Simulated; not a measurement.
Results of a calculation; reference values are marked as such.
The curium ion Cm3+, 93 electrons, occupied as [Hg] 5f7 6p5 7p1 (not the ground configuration). Level of theory: scalar-relativistic Kohn-Sham, r2SCAN, spin-polarised, spherical densities, finite nucleus; open shells are filled with parallel spins first (spin-orbit coupling, left out, can overturn this in heavy ions); meta-GGA in the generalised Kohn-Sham scheme; Fermi nuclear charge, rms radius 5.8153 fm (a radial shooting solver on a logarithmic mesh with Libxc functionals).

Local quantities along the radius. ELF = 1/(1 + alpha^2) is the electron localisation function; alpha = (tau - tau_W)/tau_unif compares the Pauli kinetic energy density with that of the uniform gas (summed over spins); r v_xc is r times the local exchange-correlation potential of spin up (hartree bohr, multiplicative part alone). tau is taken from the large components.

r (bohr)    ELF    alpha   r v_xc
0.001356  0.999  0.02431  -0.2274
0.001591  0.999  0.02712  -0.2493
0.001867  0.999  0.03070  -0.2737
0.002174  0.999  0.03507  -0.2991
0.002551  0.998  0.04109  -0.3282
0.002994  0.998  0.04918  -0.3597
0.003513  0.996  0.06032  -0.3934
0.004123  0.994  0.07605  -0.4292
0.004838  0.990  0.09889  -0.4669
0.005632  0.983   0.1309  -0.5047
0.00661   0.968   0.1822  -0.5467
0.007757  0.935   0.2627  -0.5901
0.009103  0.868   0.3901  -0.6264
0.01068   0.744   0.5872  -0.6288
0.01254   0.571   0.8664  -0.5802
0.01459   0.423    1.169  -0.5582
0.01713   0.342    1.388  -0.6157
0.0201    0.353    1.354  -0.6959
0.02358   0.451    1.104  -0.7523
0.02768   0.593   0.8290  -0.8908
0.03222   0.701   0.6536  -0.9860
0.03781   0.746   0.5832   -1.052
0.04437   0.711   0.6374   -1.086
0.05207   0.583   0.8461   -1.068
0.0611    0.415    1.187   -1.024
0.0717    0.350    1.364  -0.9762
0.08348   0.434    1.142   -1.186
0.09796   0.604   0.8105   -1.405
0.115     0.701   0.6538   -1.528
0.1349    0.658   0.7216   -1.502
0.1583    0.461    1.081   -1.353
0.1858    0.312    1.486   -1.190
0.2163    0.402    1.219   -1.484
0.2538    0.622   0.7796   -1.760
0.2978    0.716   0.6298   -1.875
0.3495    0.651   0.7325   -1.731
0.4102    0.435    1.139   -1.448
0.4775    0.298    1.536   -1.398
0.5603    0.424    1.165   -1.499
0.6576    0.621   0.7807   -1.719
0.7717    0.632   0.7636   -1.726
0.9056    0.527   0.9470   -1.634
1.063     0.447    1.112   -1.576
1.237     0.471    1.060   -1.540
1.452     0.546   0.9125   -1.493
1.704     0.555   0.8961   -1.353
1.999     0.420    1.175   -1.027
2.346     0.162    2.270  -0.6286
2.753     0.048    4.431  -0.6914
3.205     0.077    3.471  -0.7104
3.761     0.278    1.613   -1.001
4.414     0.395    1.238  -0.7357
5.18      0.283    1.593  -0.4723
6.079     0.103    2.949  -0.1268
7.133     0.017    7.510  -0.1746
8.304     0.002    24.81  -0.1022

On this mesh the ELF has minima near r = 0.017, 0.072, 0.19, 0.48, 1.1, 2.8 bohr, which separate the shells, and maxima near 0.038 (0.75), 0.11 (0.70), 0.30 (0.72), 0.77 (0.63), 1.7 (0.55), 4.4 (0.39).

Run time: the run behind this took 0.39 s of wall time on one thread (processor not recorded).
